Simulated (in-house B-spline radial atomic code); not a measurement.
## Binding energies in Fr3+

NIST's tabulated ground configuration is [Xe] 4f14 5d10 6s2 6p4; each binding energy is the energy of the ion with one electron taken from that subshell, relaxed, less that of the parent. Computed with a radial B-spline atomic code at the basis-set limit: Dirac-Hartree-Fock, average of configuration, Fermi nucleus of rms radius 5.6951 fm. Energies include first-order Breit, QED and recoil terms.

| subshell | X-ray name | binding energy (eV) | -ε (eV) | relaxation (eV) |
| --- | --- | --- | --- | --- |
| 1s | K | 101161 | 101865.0 | 98.6 |
| 2s | L1 | 18676.8 | 18816.5 | 58.6 |
| 3s | M1 | 4691 | 4740.3 | 32.4 |
| 3d3/2 | M4 | 3168.3 | 3209.0 | 34.5 |
| 4s | N1 | 1193 | 1210.8 | 13.8 |
| 4d3/2 | N4 | 639.6 | 652.9 | 12.5 |
| 4d5/2 | N5 | 608.4 | 620.7 | 12.0 |
| 4f5/2 | N6 | 295 | 307.1 | 12.5 |
| 4f7/2 | N7 | 287.6 | 299.3 | 12.2 |
| 5s | O1 | 272.9 | 278.0 | 4.3 |
| 5d3/2 | O4 | 96.79 | 99.61 | 2.82 |
| 5d5/2 | O5 | 91.79 | 94.36 | 2.65 |
| 6s | P1 | 60.6 | 61.34 | 0.61 |
| 6p | - | 41.45 | 41.90 | 0.41 |

Relaxation = -ε minus the binding energy without Breit, QED and recoil terms.

Emission lines follow as differences of binding energies, with λ = 12398.42 eV·Å / E:

```tsv
line	holes	energy (eV)	wavelength (Å)
M4-N6	3d3/2 → 4f5/2	2873.3	4.315
```

Task: What does it cost to remove both a 4f7/2 and a 5d5/2 electron?

Result: 400.33 eV, which is 20.95 eV more than the two single binding energies together.

Task: What does it cost to remove both a 2s and a 4d3/2 electron?

Result: 19366 eV, which is 49.5 eV more than the two single binding energies together.

Run times: 37 timed runs behind this needed 1.4 to 1.9 s of wall time each (median 1.5 s), on one thread (processor not recorded).
